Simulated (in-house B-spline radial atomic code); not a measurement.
**Ionising Sg7+ with different functionals**

Computed with a B-spline radial code for spherical atoms: scalar-relativistic (spin-free X2C) Hamiltonian, Fermi nucleus of rms radius 5.96664 fm, spin-polarised at highest spin, spherical fractional occupations for the functionals, the average over the highest-spin determinants for Hartree-Fock. The ionisation energy is the difference of two self-consistent energies, [Rn] 5f13 → [Rn] 5f12, without Breit or QED terms; ε is the level of the shell that loses the electron (its least bound occupied spin orbital). There is no spin-orbit coupling in this Hamiltonian.

Hybrids are left out here: with spherical fractional occupations of an open shell their exact exchange keeps a self-interaction that integer-occupation calculations don't have.

```csv
method,rung,ΔSCF (eV),-ε(5f) (eV)
Hartree-Fock,Hartree-Fock,128.81,131.97
LDA VWN5,LDA,131.42,120.29
LDA PW92,LDA,131.41,120.28
LDA exchange-only,LDA,129.25,118.16
PBE,GGA,131.14,120.02
PBEsol,GGA,131.17,120.05
BLYP,GGA,130.79,119.68
RPBE,GGA,131.09,119.97
PW91,GGA,131.22,120.10
BP86,GGA,131.23,120.10
AM05,GGA,131.23,120.09
OLYP,GGA,131.92,120.77
TPSS,meta-GGA,131.06,119.95
SCAN,meta-GGA,131.23,120.19
r2SCAN,meta-GGA,131.52,120.48
M06-L,meta-GGA,131.52,120.47
revTPSS,meta-GGA,131.08,119.96
```

**Question.** How do they compare with the NIST value?

**Answer.** NIST lists 122 eV ± 2.1 (tabulated theory, ground level to ground level). Errors run from +6.81 to +9.92 eV. The correlated functionals all miss on the same side by more than they spread, so the cause is common to them (spin-orbit coupling, Breit-QED terms, multiplet and fine-structure energies, or a listed next ion that isn't the cheapest removal here) and closeness doesn't rank the functionals. Hartree-Fock also lacks correlation.

Cost: 17 timed runs behind this took 0.56 to 1.1 s of wall time each (median 0.65 s), on one thread (processor not recorded).
